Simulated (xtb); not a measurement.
Relaxation of [InCl3]+ (intended: bonds In1–Cl2, In1–Cl3, In1–Cl4; all coordinates scaled by 0.88). Method: GFN2-xTB (xtb).

```bash
xtb start.xyz --gfn 2 --chrg 1 --uhf 1 --ohess vtight --cycles 600 --iterations 500
```

```xyz
4

In     0.000000     0.000000     0.000000
Cl    -0.039376     1.136897    -1.667967
Cl     1.381398     0.352536     1.429567
Cl    -1.342027    -1.489359     0.238332
```

Output:

```
   -------------------------------------------------
          |                Calculation Setup                |
           -------------------------------------------------

          program call               : xtb start.xyz --gfn 2 --chrg 1 --uhf 1 --ohess vtight --cycles 600 --iterations 500
          coordinate file            : start.xyz


           -------------------------------------------------
          |                 G F N 2 - x T B                 |
           -------------------------------------------------

        Reference                      10.1021/acs.jctc.8b01176
      * Hamiltonian:
        H0-scaling (s, p, d)           1.850000    2.230000    2.230000
        zeta-weighting                 0.500000
      * Dispersion:
        s8                             2.700000
        a1                             0.520000
        a2                             5.000000
        s9                             5.000000
      * Repulsion:
        kExp                           1.500000    1.000000
        rExp                           1.000000
      * Coulomb:
        alpha                          2.000000
        third order                    shell-resolved
        anisotropic                    true
        a3                             3.000000
        a5                             4.000000
        cn-shift                       1.200000
        cn-exp                         4.000000
        max-rad                        5.000000


          ...................................................
          :                      SETUP                      :
          :.................................................:
          :  # basis functions                  40          :
          :  # atomic orbitals                  36          :
          :  # shells                           12          :
          :  # electrons                        23          :
          :  max. iterations                   500          :
          :  Hamiltonian                  GFN2-xTB          :
          :  restarted?                      false          :
          :  GBSA solvation                  false          :
          :  PC potential                    false          :
          :  electronic temp.          300.0000000     K    :
          :  accuracy                    1.0000000          :
          :  -> integral cutoff          0.2500000E+02      :
          :  -> integral neglect         0.1000000E-07      :
          :  -> SCF convergence          0.1000000E-05 Eh   :
          :  -> wf. convergence          0.1000000E-03 e    :
          :  Broyden damping             0.4000000          :
          :  net charge                          1          :
          :  unpaired electrons                  1          :
          ...................................................

 iter      E             dE          RMSdq      gap      omega  full diag
   1    -14.4135330 -0.144135E+02  0.174E+01    4.79       0.0  T
   2    -14.4531300 -0.395970E-01  0.967E+00    5.65       1.0  T
   3    -14.4520193  0.111076E-02  0.260E+00    5.32       1.0  T
   4    -14.4547179 -0.269864E-02  0.790E-01    5.52       1.0  T
   5    -14.4546973  0.206442E-04  0.751E-01    5.53       1.0  T
   6    -14.4555561 -0.858832E-03  0.163E-01    5.54       1.0  T
   7    -14.4555466  0.954838E-05  0.140E-01    5.54       1.0  T
   8    -14.4554017  0.144830E-03  0.311E-01    5.54       1.0  T
   9    -14.4555779 -0.176167E-03  0.339E-02    5.54       1.5  T
  10    -14.4555784 -0.510641E-06  0.192E-02    5.54       2.6  T
  11    -14.4555785 -0.136024E-06  0.931E-03    5.54       5.4  T
  12    -14.4555786 -0.353123E-07  0.882E-04    5.54      56.7  T
  13    -14.4555786 -0.145981E-09  0.393E-04    5.54     127.2  T

   *** convergence criteria satisfied after 13 iterations ***

         #    Occupation            Energy/Eh            Energy/eV
      -------------------------------------------------------------
         1        2.0000           -1.2723291             -34.6218
       ...           ...                  ...                  ...
         6        2.0000           -0.7041706             -19.1615
         7        2.0000           -0.6893928             -18.7593
         8        2.0000           -0.6812743             -18.5384
         9        2.0000           -0.6812733             -18.5384
        10        1.8383           -0.6724884             -18.2993
        11        1.8382           -0.6724877             -18.2993
        12        1.3236           -0.6702249             -18.2377 (HOMO)
        13                         -0.4665137             -12.6945 (LUMO)
        14                         -0.3119535              -8.4887
        15                         -0.2296377              -6.2488
        16                         -0.2296365              -6.2487
        17                         -0.2255508              -6.1375
       ...                                ...                  ...
[...]
        22                         -0.1968147              -5.3556
        23                         -0.1968146              -5.3556
       ...                                ...                  ...
        36                          0.6281030              17.0916
      -------------------------------------------------------------
                  HL-Gap            0.1100774 Eh            2.9954 eV
             Fermi-level           -0.6228038 Eh          -16.9474 eV
Molecule has the following symmetry elements: (C3) 3*(C2) (S3) 4*(sigma)
It seems to be the D3h point group

     #   Z          covCN         q      C6AA      α(0)
     1  49 In       2.355     0.299   289.100    33.606
     2  17 Cl       0.785     0.234    92.336    14.699
     3  17 Cl       0.785     0.234    92.336    14.699
     4  17 Cl       0.785     0.234    92.336    14.699

 Mol. C6AA /au·bohr⁶  :       2078.988103
 Mol. C8AA /au·bohr⁸  :     152741.708148
 Mol. α(0) /au        :         77.703972


Wiberg/Mayer (AO) data.
largest (>0.10) Wiberg bond orders for each atom

 ---------------------------------------------------------------------------
     #   Z sym  total        # sym  WBO       # sym  WBO       # sym  WBO
 ---------------------------------------------------------------------------
     1  49 In   3.064 --     3 Cl   1.021     4 Cl   1.021     2 Cl   1.021
     2  17 Cl   1.635 --     1 In   1.021     3 Cl   0.307     4 Cl   0.307
     3  17 Cl   1.635 --     1 In   1.021     2 Cl   0.307     4 Cl   0.307
     4  17 Cl   1.635 --     1 In   1.021     2 Cl   0.307     3 Cl   0.307
 ---------------------------------------------------------------------------

Topologies differ in total number of bonds
Writing topology from bond orders to xtbtopo.mol

molecular dipole:
                 x           y           z       tot (Debye)
 q only:       -0.000       0.000      -0.000
   full:        0.000       0.000      -0.000       0.000
molecular quadrupole (traceless):
                xx          xy          yy          xz          yz          zz
 q only:       -0.616       4.117      -0.744       2.902      -2.947       1.360
  q+dip:       -0.942       6.295      -1.137       4.437      -4.506       2.080
   full:       -0.621       4.146      -0.749       2.922      -2.968       1.370

           -------------------------------------------------
          |                Geometry Summary                 |
           -------------------------------------------------

      molecular mass/u    :      221.1768994
   center of mass at/Å    :        0.0000014       0.0000153      -0.0000186
  moments of inertia/u·Å² :        0.2923145E+03   0.2923153E+03   0.5846299E+03
rotational constants/cm⁻¹ :        0.5766950E-01   0.5766934E-01   0.2883471E-01

 * 3 selected distances

     #   Z          #   Z                                           value/Å
     1  49 In       2  17 Cl                                      2.3445201 (max)
     1  49 In       3  17 Cl                                      2.3445178 (min)
     1  49 In       4  17 Cl                                      2.3445191

 * 1 distinct bonds (by element types)

   Z      Z             #   av. dist./Å        max./Å        min./Å
  17 Cl  49 In          3     2.3445190     2.3445201     2.3445178

           -------------------------------------------------
          |               Frequency Printout                |
           -------------------------------------------------
 projected vibrational frequencies (cm⁻¹)
eigval :       -0.00    -0.00    -0.00     0.00     0.00     0.00
eigval :       45.27    45.34    79.05   241.72   259.27   259.27
 reduced masses (amu)
   1: 56.48   2: 75.77   3: 41.03   4: 62.87   5: 56.51   6: 43.66   7: 50.13   8: 50.13
   9: 73.62  10: 35.45  11: 58.94  12: 58.94
 IR intensities (km·mol⁻¹)
   1:  2.32   2:  4.46   3:  0.62   4:  2.80   5:  2.27   6:  0.85   7:  0.11   8:  0.19
   9:  0.10  10:  0.00  11:  0.89  12:  0.89
 Raman intensities (Ä⁴*amu⁻¹)
   1:  0.00   2:  0.00   3:  0.00   4:  0.00   5:  0.00   6:  0.00   7:  0.00   8:  0.00
   9:  0.00  10:  0.00  11:  0.00  12:  0.00
 output can be read by thermo (or use thermo option).
 writing <g98.out> molden fake output.
 recommended (thermochemical) frequency scaling factor: 1.0
           -------------------------------------------------
          |             Thermodynamic Functions             |
           -------------------------------------------------

d3h symmetry found (for desy threshold:  0.10E+00) used in thermo

          ...................................................
          :                      SETUP                      :
          :.................................................:
          :  # frequencies                           6      :
          :  # imaginary freq.                       0      :
          :  linear?                             false      :
          :  only rotor calc.                    false      :
          :  symmetry                              d3h      :
          :  rotational number                       6      :
          :  scaling factor                  1.0000000      :
          :  rotor cutoff                   50.0000000 cm⁻¹ :
          :  imag. cutoff                  -20.0000000 cm⁻¹ :
          :.................................................:

    mode    ω/cm⁻¹     T·S(HO)/kcal·mol⁻¹    T·S(FR)/kcal·mol⁻¹   T·S(vib)
   ------------------------------------------------------------------------
       1     45.27    -1.49490 ( 40.20%)    -1.08570 ( 59.80%)    -1.25017
       2     45.34    -1.49407 ( 40.33%)    -1.08528 ( 59.67%)    -1.25015
       3     79.05    -1.16709 ( 86.20%)    -0.92071 ( 13.80%)    -1.13309
       4    241.72    -0.53374 ( 99.82%)    -0.58969 (  0.18%)    -0.53384
       5    259.27    -0.49692 ( 99.86%)    -0.56893 (  0.14%)    -0.49702
       6    259.27    -0.49691 ( 99.86%)    -0.56893 (  0.14%)    -0.49701
   ------------------------------------------------------------------------

   temp. (K)  partition function   enthalpy   heat capacity  entropy
                                   cal/mol     cal/K/mol   cal/K/mol   J/K/mol
 298.15  VIB   233.                 2453.871      9.878     17.312
         ROT  0.900E+05              888.752      2.981     25.650
         INT  0.210E+08             3342.624     12.859     42.962
         TR   0.318E+28             1481.254      4.968     42.065
         TOT                        4823.8777    17.8268    85.0270   355.7528

       T/K    H(0)-H(T)+PV         H(T)/Eh          T*S/Eh         G(T)/Eh
   ------------------------------------------------------------------------
    298.15    0.768734E-02    0.980585E-02    0.403991E-01   -0.305932E-01
   ------------------------------------------------------------------------

         :::::::::::::::::::::::::::::::::::::::::::::::::::::
         ::                  THERMODYNAMIC                  ::
         :::::::::::::::::::::::::::::::::::::::::::::::::::::
         :: total free energy         -14.502476098177 Eh   ::
         ::.................................................::
         :: total energy              -14.471882897509 Eh   ::
         :: zero point energy           0.002118511404 Eh   ::
         :: G(RRHO) w/o ZPVE           -0.032711712072 Eh   ::
         :: G(RRHO) contrib.           -0.030593200668 Eh   ::
         :::::::::::::::::::::::::::::::::::::::::::::::::::::

optimized geometry written to: xtbopt.xyz


           -------------------------------------------------
          | TOTAL ENERGY              -14.471882897509 Eh   |
          | TOTAL ENTHALPY            -14.462077047595 Eh   |
          | TOTAL FREE ENERGY         -14.502476098177 Eh   |
          | GRADIENT NORM               0.000001016149 Eh/α |
          | HOMO-LUMO GAP               2.995357586556 eV   |
           -------------------------------------------------
```

Outcome: the intended bonds are there; minimum. Spin–orbit coupling is left out, which matters for heavy atoms. This xTB method has no spin polarisation; the multiplicity only sets the occupations. Bonds are judged by distance (1.2 times the sum of covalent radii, 1.32 for bridging hydrogen, 1.5 where pieces are held stiffly; atoms across a flat four-ring of two O, N, S or halogen bridges, and doubly bridged s-block atoms, are not joined).
